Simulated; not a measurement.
Values are calculated unless marked as measured or tabulated.
Species: the chlorine ion Cl+. Configuration: [Ne] 3s1 3p5 (not the ground configuration). Level of theory: scalar-relativistic Kohn-Sham, PBE, spin-unpolarised, spherical densities, finite nucleus; Fermi nuclear charge, rms radius 3.3654 fm (a radial shooting solver on a logarithmic mesh with Libxc functionals).

Radial electron density D(r) = 4 pi r^2 rho(r):

r (bohr)  D(r) (e/bohr)
0.005388          1.017
0.006075          1.260
0.00685           1.557
0.007723          1.918
0.008708          2.354
0.009818          2.876
0.01107           3.498
0.01248           4.231
0.01407           5.086
0.01587           6.072
0.01789           7.195
0.02033           8.539
0.02293           9.927
0.02585           11.41
0.02914           12.96
0.03286           14.52
0.03705           16.01
0.04177           17.36
0.0471            18.47
0.0531            19.24
0.05987           19.60
0.06751           19.50
0.07612           18.94
0.08582           17.97
0.09676           16.73
0.1091            15.42
0.123             14.28
0.1387            13.54
0.1564            13.39
0.1763            13.91
0.1988            15.03
0.2241            16.50
0.2527            17.98
0.2849            19.03
0.3213            19.30
0.3622            18.54
0.4084            16.76
0.4605            14.17
0.5192            11.19
0.5854            8.309
0.66              5.951
0.7442            4.381
0.839             3.637
0.9536            3.565
1.075             3.852
1.212             4.151
1.367             4.223
1.541             3.962
1.738             3.400
1.959             2.660
2.209             1.893
2.491             1.221
2.808            0.7119
3.166            0.3733
3.57             0.1744
4.025           0.07159
4.538           0.02533
5.117          0.007573
5.769          0.001878

D(r) has 3 maxima, at r = 0.0618, 0.314, 1.32 bohr, and minima at 0.151, 0.909 bohr, inside which lie 2.18, 10.39 electrons.

The run behind this took 0.08 s of wall time on one thread (processor not recorded).
